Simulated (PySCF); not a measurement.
# Dipole moment and polarisability of `C/C([SiH3])=P\P`

Compound: C₂H₈P₂Si.
Structure used (GFN2-xTB), in Å, numbered top down from 1:
```
atom  x, y, z in Å
C1     0.1585    1.0013   -0.4863
C2    -0.2317   -0.2975    0.1399
Si3   -2.0841   -0.6855    0.2063
P4     0.8260   -1.4522    0.7781
P5     2.8604   -0.6785    0.4950
H6    -0.7177    1.5943   -0.7420
H7     0.7350    0.8331   -1.4003
H8     0.7898    1.5899    0.1853
H9    -2.7347    0.4043    0.9421
H10   -2.5909   -0.6865   -1.1706
H11   -2.2918   -1.9737    0.8542
H12    2.6038    0.5967    0.9966
H13    2.6731   -0.2454   -0.8161
```

Level: wB97X-D/def2-SVPD (PySCF), static field, nuclei fixed, core orbitals frozen in the response. The polarisability tensor in these axes (au):

```
x   142.85  -4.21   6.07
y    -4.21  95.42  -9.10
z     6.07  -9.10  82.80
```

Task: Diagonalise the tensor; give its mean and Δα, where Δα² is half the sum of the squared differences of the eigenvalues.

Result: Principal values 77.84, 99.22 and 144.00 au; mean 107.02 au = 15.86 Å³ = 17.65 × 10⁻⁴⁰ C²·m²/J; Δα = 58.48 au (55 % of the mean).

Task: What is the dipole moment, and where does it point?

Result: (-0.65, 1.82, -0.94) D, 2.15 D in size, pointing from the negative to the positive side. Measured along this direction, the outermost atoms are P4 at the negative end and H6 at the positive end.

Task: Give the principal axes and the span of the nuclei along them.

Result: Largest value along (0.99, -0.11, 0.11), where the nuclei span 5.59 Å; middle along (0.15, 0.89, -0.44), 4.09 Å; least along (-0.05, 0.45, 0.89), 2.38 Å. The response follows the extents in order.

Task: What depolarisation ratio follows for Rayleigh scattering of linearly polarised light, taking the static tensor?

Result: ρ = 3Δα²/(45ᾱ² + 4Δα²) = 10259.5/(515412 + 13679.4) = 0.0194.

Task: Refractivity n − 1 of an ideal gas of it at 500 K and 1 atm, from the electronic α?

Result: N = p/kT = 1.4678 × 10¹⁹ cm⁻³, so n − 1 = 2π × N × 15.86 × 10⁻²⁴ cm³ = 1463 × 10⁻⁶ at long wavelengths, for an ideal gas.

Task: Find the Langevin capture rate constant for H3O+ (19.018 u) meeting this molecule (121.987 u), k = 2.342 × 10⁻⁹ cm³/s × √(α in Å³ / reduced mass in u).

Result: The reduced mass is 16.45 u, so k = 2.30 × 10⁻⁹ cm³/s. The formula leaves out the permanent dipole, which adds to the capture rate.

Task: Orientational against electronic polarisability at 350 K (dilute gas, rigid molecules)?

Result: In Gaussian units μ²/3kT = 32.01 Å³ against 15.86 Å³, a ratio of 2.02; the Debye molar polarisation (4π/3)N_A(α + μ²/3kT) is 120.7 cm³/mol, leaving out the vibrational part.

Geometry: GFN2-xTB, one conformer, isolated molecule.

The run behind these numbers computed excited states as well. Time: 77 s wall, 69 s CPU (grids of density and orbitals included); peak memory 0.80 GiB. Hardware: an Intel Xeon at 2.50 GHz with one thread, shared host with 64 logical CPUs at a one-minute load of 57.
